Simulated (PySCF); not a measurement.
# GeI2Me2: computed shieldings and shifts

GeI2Me2, C2H6GeI2, point group C2.

Cartesian coordinates in Å; atom numbers follow the order of the lines, from 1:
```xyz
11

Ge    0.508   -0.007    0.333
I     0.560    0.018    2.863
I     2.888   -0.029   -0.528
C    -0.350    1.630   -0.265
H    -1.392    1.641    0.086
H    -0.329    1.674   -1.364
H     0.179    2.501    0.144
C    -0.367   -1.647   -0.230
H    -0.428   -1.669   -1.327
H    -1.379   -1.682    0.199
H     0.207   -2.515    0.121
```

GIAO calculations in PySCF 2.14.0 with density-fitted response routines on the PBE0-D3(BJ)/def2-SVP structure: isolated species, scalar relativity only through the core potential, equivalent atoms averaged; basis pcSseg-1 (pcSseg-2 on Ge, def2-TZVP on I).

Q: Give the isotropic shieldings (ppm) with B3LYP, PBE, PBE0.

A: 
```json
{"atoms": "Ge1", "environment": "germanium bonded to 2 C, 2 I", "B3LYP": "1077", "PBE": "1054", "PBE0": "1142"}
{"atoms": "C4/C8", "environment": "carbon bonded to Ge, 3 H", "B3LYP": "157.7", "PBE": "157.1", "PBE0": "164.8"}
{"atoms": "H5/H6/H7/H9/H10/H11", "environment": "hydrogen on a carbon bonded to Ge", "B3LYP": "30.13", "PBE": "29.86", "PBE0": "30.02"}
{"atoms": "HOMO–LUMO gap (eV)", "environment": "–", "B3LYP": "5.43", "PBE": "4.01", "PBE0": "5.93"}
```

Q: And the chemical shifts, against references computed in the same way?

A: 
| atoms | nucleus, reference | B3LYP | PBE | PBE0 |
| --- | --- | --- | --- | --- |
| C4/C8 | ¹³C, TMS | 21.5 | 22.9 | 19.7 |
| H5/H6/H7/H9/H10/H11 | ¹H, TMS | 1.26 | 1.33 | 1.25 |

Q: Which part of the shielding of Ge1 depends on the functional?

A: Diamagnetic: B3LYP 2757, PBE 2758, PBE0 2758 ppm; paramagnetic: B3LYP -1681, PBE -1704, PBE0 -1616 ppm. The diamagnetic part, set mainly by inner electrons, hardly moves; the paramagnetic part goes with low-lying magnetically allowed excitations and carries the spread.

I is described by an effective core potential, so it has no shielding of its own here; spin–orbit effects on the atoms bonded to it, which can be large, are absent, and the values of these neighbours are rough. Relativistic effects, spin–orbit coupling among them, are left out; they matter for Ge and for the light atoms bonded to it.

Cost: 3 timed runs behind this (inputs of 11 atoms) needed 40 to 58 s of wall time each, on one thread of Arm Neoverse V1. The hosts were shared with other jobs.
